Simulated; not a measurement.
Consider the β-hydride elimination: `COB(F)F` → `FBF` + `C=O`.

Isolated molecules relaxed with PBE0-D4/def2-TZVP; ΔE leaves out vibrations. CCSD(T)/CBS is the MP2 limit (def2-TZVPP, def2-QZVPP) plus CCSD(T) − MP2 in def2-TZVPP, frozen cores. This one scheme is used for every species. Functionals use def2-TZVPP. HSE06 is defined as in plane-wave codes. Each species was taken in one conformer, which may not be the lowest.

Q: Is it downhill or uphill in electronic energy at CCSD(T)/CBS, and by how much? (An estimate is asked.)

A: Computed: Uphill: ΔE = +234.3 kJ/mol.

Q: What do these levels give: HSE06-D4, CAM-B3LYP-D4, BLYP, r2SCAN0, CCSD/def2-SVP, CCSD/CBS(def2)? (Estimate.)

A: Computed: HSE06-D4 246.8, CAM-B3LYP-D4 241.7, BLYP 199.0, r2SCAN0 254.5, CCSD/def2-SVP 232.1, CCSD/CBS(def2) 236.4 kJ/mol.

Largest T1 diagnostic among the species: 0.015.

From BLYP to BHLYP (50 % exact exchange), in def2-TZVPP and without D4, ΔE moves by +40.5 kJ/mol. At CCSD(T), def2-SVP lies −5.6 kJ/mol from the extrapolated value and def2-TZVPP −4.6 kJ/mol. The D4 term adds +8.9 kJ/mol with B3LYP and +4.7 kJ/mol with PBE0; it sums over pairs of atoms, weighted by their polarisabilities, and B3LYP, whose exchange is more repulsive, gets the larger term.

B3LYP here is the variant with VWN-RPA as its local correlation; programs differ in this.

Wall-clock times of runs on species here (4 to 8 atoms): CCSD(T)/def2-SVP single point (3 runs), 0.3 to 4.2 s each; HSE06-D4/def2-TZVPP single point (3 runs), 0.45 to 3 s each; PBE0-D4/def2-TZVP relaxation (3 runs), 4.1 to 45 s each; CCSD(T)/def2-QZVPP single point (2 runs), 7 to 46 s each. They ran on 2 threads (processor not recorded). The program was a development build.
